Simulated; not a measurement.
Final energies of [BaCl]+ ([Cl][Ba+]) in kcal/mol relative to the state "singlet", each level at its own relaxed geometry (unnamed code in def2-TZVP with def2 ECPs; correlated levels with the program's default frozen cores; open shells unrestricted; singlets unrestricted at r2SCANh, unrestricted at CAM-B3LYP, restricted at MP2, restricted at CCSD(T)). These are local relaxations, not a global search.

The multiplicity alone is fixed; the levels may sit in different spatial states of the open shells.

CCSD(T) started from a stationary point reached with r2SCANh/def2-TZVP with def2 ECPs; MP2 started from a stationary point reached with r2SCANh/def2-TZVP with def2 ECPs, and so inherits that basin.

The structure taken as zero, at frozen-core CCSD(T)/def2-TZVP with def2 ECPs:

```xyz
2

Ba    -0.7639    -0.7659    -0.7240
Cl     0.7639     0.7659     0.7240
```
Charge +1, spin multiplicity 1.

```
state          ends at CCSD(T) as  r2SCANh  CAM-B3LYP    MP2  CCSD(T)
-------  ------------------------  -------  ---------  -----  -------
singlet  bonds of the start (C∞v)      0.0        0.0    0.0      0.0
triplet  bonds of the start (C∞v)    108.2      104.1  105.7      [?]
```

### Question
Estimate the withheld CCSD(T) energies.

### Answer

- triplet, CCSD(T): 102.1

Frozen orbitals beyond the core potentials: 5. Spin–orbit coupling is left out, which matters for heavy atoms.
